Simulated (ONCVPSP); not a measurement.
**Al: ONCV pseudisation with PW91, non-relativistic reference atom.**

ONCVPSP 4.0.1 was run on this input:

```
# ATOM AND REFERENCE CONFIGURATION
# atsym  z   nc   nv     iexc    psfile
  Al 13.00    3    2  -109134      upf
#
#   n    l    f
    1    0    2.00
    2    0    2.00
    2    1    6.00
    3    0    2.00
    3    1    0.75
#
# PSEUDOPOTENTIAL AND OPTIMIZATION
# lmax
    2
#
#   l,   rc,      ep,       ncon, nbas, qcut
    0    2.25    0.00    4    9    3.60
    1    2.00    0.00    4    7    4.90
    2    2.35    0.43    4    7    4.10
#
# LOCAL POTENTIAL
# lloc, lpopt,  rc(5),   dvloc0
    4    4    1.60    4.00
#
# VANDERBILT-KLEINMAN-BYLANDER PROJECTORs
# l, nproj, debl
    0    2    3.00
    1    2    2.20
    2    2    1.30
#
# MODEL CORE CHARGE
# icmod, fcfact, rcfact
    3    2.25    1.45
#
# LOG DERIVATIVE ANALYSIS
# epsh1, epsh2, depsh
   -2.00    5.00    0.02
#
# OUTPUT GRID
# rlmax, drl
    6.00    0.01
#
# TEST CONFIGURATIONS
# ncnf
    4
# nvcnf
#   n    l    f
    2
    3    0    2.00
    3    1    1.00
#
    2
    3    0    2.00
    3    1    0.00
#
    2
    3    0    1.00
    3    1    0.00
#
    2
    3    0    1.00
    3    1    1.00
#
```

Command:

```bash
oncvpspnr.x < Al.dat > Al.out
```

Output (shortened: citation, most of the input echo, consistency checks and plot data are left out):

```
ONCVPSP  (Optimized Norm-Conservinng Vanderbilt PSeudopotential)
scalar-relativistic version 4.0.1

#   n    l    f        energy (Ha)
    1    0    2.00    -5.5501332E+01
    2    0    2.00    -4.0281648E+00
    2    1    6.00    -2.6339173E+00
    3    0    2.00    -3.4506370E-01
    3    1    0.75    -1.5428347E-01

Reference configufation results
  iterations    26
  all-electron total energy (Ha)   -2.42310852D+02

Begin loop to  construct optimized pseudo wave functions
and semi-local pseudopoentials for all angular momenta

   Wellstate for l =  0  n =  5
     eigenvalue =   2.6549
     asymptotic potential =   3.1549
     half-point radius =  3.4938

Calculating optimized projector #   1

 for l=   0

    Fraction of norm inside rc  0.448047
    Optimizing pswf for qcut=   3.59 a_B^-1,  ecut=   6.45 Ha
    Residual kinetic energy error=  1.19D-04 Ha

    Energy error per electron        Cutoff
         Ha          eV             Ha
         0.01000     0.27211        3.08
         0.00100     0.02721        4.93
         0.00010     0.00272        7.30
         0.00001     0.00027       39.14

Calculating optimized projector #   2

 for l=   0

    Fraction of norm inside rc  0.193106
    Optimizing pswf for qcut=   3.59 a_B^-1,  ecut=   6.45 Ha
    Residual kinetic energy error=  2.48D-02 Ha

    Energy error per electron        Cutoff
         Ha          eV             Ha
         0.01000     0.27211        7.48
         0.00100     0.02721       23.85
         0.00010     0.00272       57.54
         0.00001     0.00027       65.00

   Wellstate for l =  1  n =  5
     eigenvalue =   2.0457
     asymptotic potential =   2.5457
     half-point radius =  4.0715

Calculating optimized projector #   1

 for l=   1

    Fraction of norm inside rc  0.170293
    Optimizing pswf for qcut=   4.90 a_B^-1,  ecut=  12.01 Ha
    Residual kinetic energy error=  7.16D-06 Ha

    Energy error per electron        Cutoff
         Ha          eV             Ha
         0.01000     0.27211        1.30
         0.00100     0.02721        2.13
         0.00010     0.00272        4.75
         0.00001     0.00027       10.28

Calculating optimized projector #   2

 for l=   1

    Fraction of norm inside rc  0.142273
    Optimizing pswf for qcut=   4.90 a_B^-1,  ecut=  12.01 Ha
    Residual kinetic energy error=  1.76D-03 Ha

    Energy error per electron        Cutoff
         Ha          eV             Ha
         0.01000     0.27211        4.29
         0.00100     0.02721       21.88
         0.00010     0.00272       47.78
         0.00001     0.00027       55.51

   Wellstate for l =  2  n =  4
     eigenvalue =   0.4300
     asymptotic potential =   0.9300
     half-point radius =  7.2109

   Wellstate for l =  2  n =  5
     eigenvalue =   1.7300
     asymptotic potential =   2.2300
     half-point radius =  4.7488

Calculating optimized projector #   1

 for l=   2

    Fraction of norm inside rc  0.198981
    Optimizing pswf for qcut=   4.10 a_B^-1,  ecut=   8.40 Ha
    Residual kinetic energy error=  3.95D-04 Ha

    Energy error per electron        Cutoff
         Ha          eV             Ha
         0.01000     0.27211        4.47
         0.00100     0.02721        7.26
         0.00010     0.00272       16.54
         0.00001     0.00027       29.80

Calculating optimized projector #   2

 for l=   2

    Fraction of norm inside rc  0.193554
    Optimizing pswf for qcut=   4.10 a_B^-1,  ecut=   8.40 Ha
    Residual kinetic energy error=  1.20D-02 Ha

    Energy error per electron        Cutoff
         Ha          eV             Ha
         0.01000     0.27211        8.64
         0.00100     0.02721       16.51
         0.00010     0.00272       34.92
         0.00001     0.00027       41.04

Construct Vanderbilt / Kleinmman-Bylander projectors

B matrix Hermiticity error, ll=   0
   1   2   -3.9323E-08

  Orthonormal projector coefficients  2.0574E+00  5.4249E-01

B matrix Hermiticity error, ll=   1
   1   2   -2.0948E-08

  Orthonormal projector coefficients -5.0881E+00  7.3416E-01

B matrix Hermiticity error, ll=   2
   1   2   -7.1673E-10

  Orthonormal projector coefficients -3.0034E+00 -6.6974E-01

Model core correction analysis
  based on d2Exc/dn_idn_j

d2excae - all-electron derivatives

   -3.896283D-02   -3.068562D-02
   -3.068494D-02   -3.095644D-02

d2excps - pseudofunction derivatives with no core correction

   -4.227897D-02   -3.202991D-02
   -3.203235D-02   -3.142587D-02

rms 2nd derivative error    1.926119E-03

rmatch, rhocmatch    1.4115    0.3309

Teter function model core charge with specified parameters

d2excps - pseudofunction derivatives with core correction

   -3.850466D-02   -3.046265D-02
   -3.046486D-02   -3.080882D-02

rms 2nd derivative error    2.871686E-04

Pseudoatom total energy   -1.926886

Diagnostic tests using Vanderbilt-Kleinman-Bylander pseudopotentials
  1 or more projectors used as specified by nproj input data

   l    rcore       rmatch      e in        delta e   norm test  slope test

   0   2.2507190   2.3190557  -0.3450637   0.0000000   1.0000000   1.0000001
   0   2.2507190   2.3190557   2.6549363   0.0000002   0.9999999   0.9999999

   1   2.0089061   2.0699009  -0.1542835  -0.0000000   1.0000000   1.0000000
   1   2.0089061   2.0699009   2.0457165  -0.0000002   1.0000002   1.0000002

   2   2.3610496   2.4327362   0.4300000  -0.0000000   1.0000000   1.0000000
   2   2.3610496   2.4327362   1.7300000   0.0000000   1.0000000   1.0000000

 Testing for bound ghosts
   n   l    E NL Schr. Eq   E Basis Diag.   E Cutoff

   1   0       -0.345064       -0.343214     68.56

   2   1       -0.154283       -0.132111     54.51

 Testing for highly-localized positive-energy ghosts
       l    <radius>/rc     E Basis Diag.   E Cutoff

Test configuration 0

   n   l     f        eae           eps        diff
   1   0  2.0000  -55.50133160
   2   0  2.0000   -4.02816482
   2   1  6.0000   -2.63391728
   3   0  2.0000   -0.34506370   -0.34506369    5.45D-09
   3   1  0.7500   -0.15428347   -0.15428347   -2.83D-09

    Total energies and differences
      AE_ref= -2.42310852D+02  AE_tst= -2.42310852D+02  dif=  0.00D+00
      PS_ref= -1.92688595D+00  PS_tst= -1.92688595D+00  dif= -1.11D-15
      PSP excitation error=  1.11D-15

Test configuration 1

   n   l     f        eae           eps        diff
   1   0  2.0000  -55.43312242
   2   0  2.0000   -3.96072463
   2   1  6.0000   -2.56640532
   3   0  2.0000   -0.28560722   -0.28561425   -7.03D-06
   3   1  1.0000   -0.10108884   -0.10109327   -4.43D-06

    Total energies and differences
      AE_ref= -2.42310852D+02  AE_tst= -2.42342686D+02  dif= -3.18D-02
      PS_ref= -1.92688595D+00  PS_tst= -1.95871995D+00  dif= -3.18D-02
      PSP excitation error=  5.93D-07

Test configuration 2

   n   l     f        eae           eps        diff
   1   0  2.0000  -55.74582026
   2   0  2.0000   -4.26780577
   2   1  6.0000   -2.87390919
   3   0  2.0000   -0.54526343   -0.54529005   -2.66D-05

    Total energies and differences
      AE_ref= -2.42310852D+02  AE_tst= -2.42129076D+02  dif=  1.82D-01
      PS_ref= -1.92688595D+00  PS_tst= -1.74511323D+00  dif=  1.82D-01
      PSP excitation error=  3.75D-06

Test configuration 3

   n   l     f        eae           eps        diff
   1   0  2.0000  -56.21072356
   2   0  2.0000   -4.71839233
   2   1  6.0000   -3.32462323
   3   0  1.0000   -0.87251708   -0.87318903   -6.72D-04

    Total energies and differences
      AE_ref= -2.42310852D+02  AE_tst= -2.41421871D+02  dif=  8.89D-01
      PS_ref= -1.92688595D+00  PS_tst= -1.03751153D+00  dif=  8.89D-01
      PSP excitation error= -3.93D-04

Test configuration 4

   n   l     f        eae           eps        diff
   1   0  2.0000  -55.81031392
   2   0  2.0000   -4.33087027
   2   1  6.0000   -2.93642932
   3   0  1.0000   -0.57407605   -0.57457623   -5.00D-04
   3   1  1.0000   -0.35995407   -0.36005364   -9.96D-05

    Total energies and differences
      AE_ref= -2.42310852D+02  AE_tst= -2.41916860D+02  dif=  3.94D-01
      PS_ref= -1.92688595D+00  PS_tst= -1.53267963D+00  dif=  3.94D-01
      PSP excitation error= -2.14D-04
```

oncvpspnr.x prints “scalar-relativistic version” in its banner although the run is non-relativistic.

The run took about 3 s on one core of a shared server CPU.
